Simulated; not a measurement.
The same group exchange along the group Mg, Zn, Cd.

Isolated molecules relaxed with PBE0-D4/def2-TZVP; ΔE leaves out vibrations. CBS: MP2 limit from def2 TZ/QZ plus the TZ coupled-cluster correction, frozen cores. This one scheme is used for every species. Elements past krypton have def2 core potentials. For Br, Cd, Mg outer-core shells are correlated without core-valence functions, which leaves a few kJ/mol of doubt a bond. Scalar relativity is left out up to krypton.

| reaction | CCSD/CBS(def2) (kcal/mol) | CCSD(T)/def2-SVP (kcal/mol) | CCSD(T)/CBS(def2) (kcal/mol) |
| --- | --- | --- | --- |
| `[F][Mg][Br]` + CH₄ → `[CH3][Mg][Br]` + H–F | 44.9 | 51.0 | 44.2 |
| `[F][Zn][Br]` + CH₄ → `[CH3][Zn][Br]` + H–F | 18.9 | 20.6 | 18.0 |
| `[F][Cd][Br]` + CH₄ → `[CH3][Cd][Br]` + H–F | 11.2 | 12.8 | 10.2 |

Largest T1 diagnostic: 0.014, for `[F][Cd][Br]`.

Wall-clock times of runs on species here: PBE0-D4/def2-TZVP vibrational analysis (8 runs), 1.2 s to 1.8 min each. They ran on 2 to 4 threads of Arm Neoverse V1 or Arm Neoverse V2 (where recorded). Some shared hosts; development build.
